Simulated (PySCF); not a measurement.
Compound: C₂H₈B₂.
SMILES: `BB(C)C`

Method: PBE0-D3(BJ)/def2-SVP geometry optimisation, gas phase in PySCF 2.14.0.

Take the most abundant isotopes and a rigid rotor. 

(1) Give the principal moments of inertia and the rotational constants in GHz.

(2) Classify the top.

(3) Is it planar, by Δ = Ic − Ia − Ib?

(4) Give the coordinates in the principal-axis frame, origin at the centre of mass.

(5) Which types of transition are allowed, and where do some lines up to J = 4 fall?

Answers

(1) Ia = 67.55, Ib = 71.03, Ic = 128.12 u·Å²; 505379 MHz·u·Å²/I gives 7482, 7115 and 3944 MHz, that is A = 7.4816, B = 7.1147, C = 3.9444 GHz.

(2) An asymmetric top: κ = (2 × 7115 − 7482 − 3944)/(7482 − 3944) = 0.79.

(3) Not planar: Δ = Ic − Ia − Ib = -10.46 u·Å². For a rigid frame Δ = −2 Σ m c², so Σ m c² = 5.23 u·Å² lies off the ab plane: 5.22 from hydrogen and 0.01 from heavier atoms. The atom farthest from that plane is 1.07 Å away.

(4) The sense of each axis is arbitrary; atoms in the order of the calculation.
```csv
atom,mass (u),a (Å),b (Å),c (Å)
B1,11.009,1.676,-0.360,-0.004
B2,11.009,0.047,-0.019,0.029
C3,12.000,-1.044,-1.160,0.005
C4,12.000,-0.439,1.486,0.000
H5,1.008,2.319,-0.468,1.021
H6,1.008,2.309,-0.493,-1.032
H7,1.008,-1.996,-0.871,0.480
H8,1.008,-1.269,-1.327,-1.067
H9,1.008,-0.720,-2.133,0.402
H10,1.008,0.333,2.254,0.148
H11,1.008,-0.882,1.654,-1.000
H12,1.008,-1.257,1.657,0.720
```

(5) The dipole components are |μa| = 0.77 D, |μb| = 0.13 D, |μc| = 0.20 D. Intensities carry the squares of the components, which stand as 1.00 : 0.03 : 0.07 (a : b : c). Some lines, for components of 0.1 D or more:

```tsv
type	branch	J(Ka,Kc)	MHz	lower level (cm⁻¹)
b	Q	4(3,1) ← 4(2,2)	8726	4.408
b	Q	4(4,1) ← 4(3,2)	11946	4.422
a	R	2(1,2) ← 1(1,1)	18948	0.381
b	Q	4(2,3) ← 4(1,4)	23426	3.078
a	R	2(1,1) ← 1(1,0)	25289	0.487
a	R	3(2,2) ← 2(2,1)	33178	1.367
b	R	4(0,4) ← 3(1,3)	34904	1.914
a	R	4(1,4) ← 3(1,3)	34904	1.914
b	R	4(1,3) ← 3(2,2)	41532	2.474
a	R	4(1,3) ← 3(1,2)	41681	2.469
c	R	3(2,1) ← 2(1,1)	43258	1.330
c	R	3(1,2) ← 2(0,2)	43670	1.012
c	R	3(2,2) ← 2(1,2)	43789	1.013
c	R	3(3,0) ← 2(2,0)	43908	1.462
c	R	3(3,1) ← 2(2,1)	44357	1.367
a	R	4(3,2) ← 3(3,1)	47229	2.847
b	R	3(2,1) ← 2(1,2)	52769	1.013
b	R	4(2,2) ← 3(1,3)	74758	1.914
```

No frequency check. Zero-point vibration and centrifugal distortion are left out. A rigid rotor knows nothing of internal rotation, which can split or shift real lines. Quadrupole hyperfine structure (11B) is left out.

The PBE0-D3(BJ)/def2-SVP geometry optimisation behind this (12 atoms in its input) took 12 s of wall time on one thread of Arm Neoverse V2, with a peak memory of 0.39 GiB. The host was shared, so the time is rough.
